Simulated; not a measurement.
Reactions of acetonitrile (`CC#N`).

Program: an electronic-structure code. Geometries: PBE0-D4/def2-TZVP. ΔE: electronic, gas phase. CCSD(T)/CBS is the MP2 limit (def2-TZVPP, def2-QZVPP) plus CCSD(T) − MP2 in def2-TZVPP, frozen cores. Small cases extrapolate CCSD(T) itself. DFT in def2-TZVPP. Open shells (•) are unrestricted, without spin–orbit coupling. Spin–orbit coupling would lower the free atoms: a little for C. Bonds to Ga, Se are less sure, by a few kJ/mol each and by 10 to 20 or more in all where they break to atoms, as the def2 sets lack core-valence functions. Scalar relativity is left out up to krypton. Each species was taken in one conformer, which may not be the lowest.

```json
{"reaction": "`CC#N` + `[GaH2][SeH]` → `C[Se][GaH2]` + `C#N`", "ωB97M-V (kJ/mol)": "50", "CCSD/CBS(def2) (kJ/mol)": "45", "HF/CBS(def2) (kJ/mol)": "61", "PBE0-D4 (kJ/mol)": "54", "CCSD(T)/CBS(def2) (kJ/mol)": "43"}
{"reaction": "`CC#N` → `C#N` + `[CH2]` (triplet)", "ωB97M-V (kJ/mol)": "476", "CCSD/CBS(def2) (kJ/mol)": "458", "HF/CBS(def2) (kJ/mol)": "334", "PBE0-D4 (kJ/mol)": "477", "CCSD(T)/CBS(def2) (kJ/mol)": "469"}
{"reaction": "`CC#N` + `CCCC` → `CCC(C)C#N` + CH₄", "ωB97M-V (kJ/mol)": "-13", "CCSD/CBS(def2) (kJ/mol)": "-12", "HF/CBS(def2) (kJ/mol)": "-5", "PBE0-D4 (kJ/mol)": "-11", "CCSD(T)/CBS(def2) (kJ/mol)": "-15"}
{"reaction": "`CC#N` + `O[SiH2][SiH2]O` → `CO[SiH2][SiH2]O` + `C#N`", "ωB97M-V (kJ/mol)": "94", "CCSD/CBS(def2) (kJ/mol)": "92", "HF/CBS(def2) (kJ/mol)": "86", "PBE0-D4 (kJ/mol)": "100", "CCSD(T)/CBS(def2) (kJ/mol)": "92"}
{"reaction": "`CC#N` + `CCC#N` → `N#CCCC#N` + CH₄", "ωB97M-V (kJ/mol)": "9", "CCSD/CBS(def2) (kJ/mol)": "9", "HF/CBS(def2) (kJ/mol)": "14", "PBE0-D4 (kJ/mol)": "10", "CCSD(T)/CBS(def2) (kJ/mol)": "8"}
{"reaction": "`CC#N` → 2 C• + 3 H• + N•", "ωB97M-V (kJ/mol)": "2586", "CCSD/CBS(def2) (kJ/mol)": "2514", "HF/CBS(def2) (kJ/mol)": "1819", "PBE0-D4 (kJ/mol)": "2590", "CCSD(T)/CBS(def2) (kJ/mol)": "2567"}
```

Largest T1 diagnostic: 0.014, for `C#N`.

Extrapolated directly: `CC#N` → `C#N` + `[CH2]` (triplet); `CC#N` → 2 C• + 3 H• + N•.

Wall times of runs on species here (3 to 15 atoms): PBE0-D4/def2-TZVPP single point (12 runs), 0.25 to 16 s each on 2 to 4 threads, plus one NVIDIA H100 GPU for 2 of the runs; PBE0-D4/def2-TZVP vibrational analysis (11 runs), 1.7 s to 4.7 min each on 2 to 4 threads, plus one NVIDIA H100 GPU for one of the runs. They ran on various AMD EPYC, Arm Neoverse and Intel Xeon processors (where recorded). Some hosts and some GPUs were shared with other jobs. The program was a development build.
